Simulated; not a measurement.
Calculated with an electronic-structure code (gas phase, PBE0-D4/def2-TZVP geometries, no zero-point term in ΔE). CCSD(T)/CBS is the MP2 limit (def2-TZVPP, def2-QZVPP) plus CCSD(T) − MP2 in def2-TZVPP, frozen cores. Functionals use def2-TZVPP. Each species was taken in one conformer, which may not be the lowest. Close contacts that the SMILES don't draw, and that count in the energies: H···B 1.31 Å in `B[Si](B)(C)[SiH3]`.

Reaction (cleavage of the B–Si bond): `B[Si](B)(C)[SiH3]` + `CN[SiH2]Cl` → `BN(C)[SiH2]Cl` + `B[SiH](C)[SiH3]`

`B[Si](B)(C)[SiH3]`:

Z-matrix (Å, degrees):
```
Si
B 1 2.167
B 1 2.304 2 92.6
Si 1 2.347 2 53.8 3 -31.2
H 1 1.479 2 116.4 3 101.3
H 1 1.680 2 37.2 3 156.1
H 1 1.485 2 110.9 3 -131.6
H 2 1.200 1 113.4 3 -72.5
H 2 1.200 1 122.6 3 132.3
H 3 1.203 1 88.3 2 85.2
H 3 1.197 1 121.3 2 -151.7
C 4 1.875 1 112.9 2 -105.4
H 12 1.093 4 110.9 1 22.5
H 12 1.094 4 109.3 1 140.4
H 12 1.091 4 111.2 1 -99.6
```

`CN[SiH2]Cl`:

Z-matrix (Å, degrees):
```
C
N 1 1.450
H 1 1.096 2 113.1
H 1 1.093 2 110.8 3 -122.0
H 1 1.093 2 109.4 3 119.9
Si 2 1.697 1 123.8 3 -88.7
H 2 1.008 1 113.6 3 65.8
Cl 6 2.075 2 114.8 1 68.9
H 6 1.479 2 108.8 1 -48.4
H 6 1.479 2 108.1 1 -172.4
```

`BN(C)[SiH2]Cl`:

Z-matrix (Å, degrees):
```
C
N 1 1.461
H 1 1.093 2 110.9
H 1 1.090 2 109.5 3 -119.9
H 1 1.094 2 111.0 3 120.1
Si 2 1.736 1 117.0 3 -63.6
B 2 1.399 1 122.0 3 116.2
Cl 6 2.058 2 109.9 1 63.6
H 6 1.473 2 109.7 1 -176.8
H 6 1.481 2 109.5 1 -52.3
H 7 1.198 2 119.3 1 1.4
H 7 1.197 2 119.1 1 -178.9
```

`B[SiH](C)[SiH3]`:

Cartesian coordinates in Å:
```
B 0.897 1.061 1.502
Si -0.003 0.644 -0.218
C -1.865 0.378 -0.164
Si 1.065 -1.389 -0.762
H 1.982 1.566 1.519
H 0.434 0.712 2.550
H 0.357 1.589 -1.316
H -2.238 0.006 -1.120
H -2.382 1.313 0.062
H -2.124 -0.347 0.611
H 2.533 -1.209 -0.914
H 0.825 -2.413 0.293
H 0.517 -1.913 -2.044
```

CCSD(T)/CBS gives -28.7 kcal/mol.

(1) Another level gave -23.7 kcal/mol. Which?
A. B97M-V/def2-TZVPP
B. LC-ωPBE/def2-TZVPP
C. BLYP/def2-TZVPP
D. r2SCAN0-D4/def2-TZVPP

Largest T1 diagnostic among the species: 0.013.

Answers

(1) D. r2SCAN0-D4 -23.7, BLYP -30.3, B97M-V -21.8, LC-ωPBE -25.5 kcal/mol.

From PBE to PBE0 (25 % exact exchange), in def2-TZVPP and without D4, ΔE moves by −4.8 kcal/mol. Leaving LDA and LC-ωPBE aside and taking each functional with its dispersion term where it has one, the values, not all of them listed here, spread over 23.1 kcal/mol, from BHLYP-D4 to PBE-D4. LDA lies +8.7 kcal/mol from PBE without D4. At CCSD(T), def2-SVP lies −7.1 kcal/mol from the extrapolated value and def2-TZVPP −1.4 kcal/mol.

CCSD(T)/CBS has its own doubt, a few kJ/mol and more with outer-core shells, so smaller differences from it don't rank the levels.

Wall-clock times of runs on species here (10 to 15 atoms): LC-wPBE/def2-TZVPP single point (3 runs), 2.6 to 3.2 s each on 4 threads; BHLYP-D4/def2-TZVPP single point (4 runs), 3.3 to 3.9 s each on 2 to 4 threads; CCSD(T)/def2-SVP single point (4 runs), 3.6 to 4.8 s each on 2 to 4 threads; B97M-V/def2-TZVPP single point (4 runs), 7 to 11 s each on 2 to 4 threads; PBE0-D4/def2-TZVP relaxation (4 runs), 26 to 53 s each on 2 to 4 threads; PBE0-D4/def2-TZVP vibrational analysis (4 runs), 2.5 to 3.2 min each on 2 to 4 threads. They ran on Arm Neoverse V1 or Intel Xeon Platinum 8259CL (where recorded). Some hosts were shared, so the times are rough. The program was a development build.
